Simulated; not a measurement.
`F[SiH](Cl)C(F)(F)F` + H₂ → `FC(F)(F)[SiH2]Cl` + H–F at 500 K and 1 bar (hydrogenolysis of the Si–F bond).

Gas-phase electronic energies from the program, PBE0-D4/def2-TZVP geometries. CCSD(T)/CBS is the MP2 limit (def2-TZVPP, def2-QZVPP) plus CCSD(T) − MP2 in def2-TZVPP, frozen cores. This one scheme is used for every species.

```csv
species,CCSD(T)/CBS energy (Eh),H − E (kJ/mol),S (J/(mol·K))
`F[SiH](Cl)C(F)(F)F`,-1186.79275,122.2,441.6
H₂,-1.17544,41.0,145.5
`FC(F)(F)[SiH2]Cl`,-1087.52884,131.6,416.9
H–F,-100.39570,39.4,188.7
```

H − E and S are ideal-gas, rigid-rotor, harmonic terms from PBE0-D4/def2-TZVP, for one conformer and one mirror image of each species. For small species the MP2-based limit differs from directly extrapolated CCSD(T) by up to some mEh (0.8 for H₂); such offsets cancel only in part. 1 Eh = 2625.50 kJ/mol, R = 8.31446 J/(mol·K).

Q: By hand: ΔE, ΔH, ΔS and ΔG.

A: ΔE = (-1087.52884) + (-100.39570) − (-1186.79275) − (-1.17544) = 0.04365 Eh = 114.6 kJ/mol. Δ(H − E) = 131.6 + 39.4 − 122.2 − 41.0 = 7.8, so ΔH = 122.4 kJ/mol. ΔS = 416.9 + 188.7 − 441.6 − 145.5 = 18.5 J/(mol·K). ΔG = 122.4 − 500 × (18.5)/1000 = 113.2 kJ/mol.

Q: By hand: the equilibrium constant, and the temperature at which ΔG would vanish if ΔH and ΔS stayed fixed.

A: log₁₀ K = −ΔG/(RT ln 10) = -11.8. ΔG = 0 at ΔH/ΔS = 6616 K, far beyond where these terms or the molecules hold.

ΔH outweighs TΔS. A doubt of 5 kJ/mol in ΔE shifts log₁₀ K by 0.5 here. Other conformers and mirror images would add mixing entropy, several J/(mol·K) or more a flexible species. Modes under 60 cm⁻¹, often nearly free rotors, make the harmonic entropy too high. These are equilibria of isolated gas molecules and say nothing of rates. Largest T1 diagnostic: 0.012 (customary marks: 0.02 for closed shells, 0.045 for open ones).

Wall times of runs on species here (2 to 8 atoms): CCSD(T)/def2-QZVPP single point (2 runs), 0.15 to 0.75 s each on 2 threads; PBE0-D4/def2-TZVP relaxation (4 runs), 0.15 to 44 s each on 2 to 4 threads; MP2/def2-QZVPP single point (2 runs), 21 to 28 s each on 4 threads; CCSD(T)/def2-TZVPP single point (4 runs), 0.1 s to 5.8 min each on 2 to 4 threads. The processor was Arm Neoverse N1 (where recorded). Some hosts were shared, so the times are rough. The program was a development build.
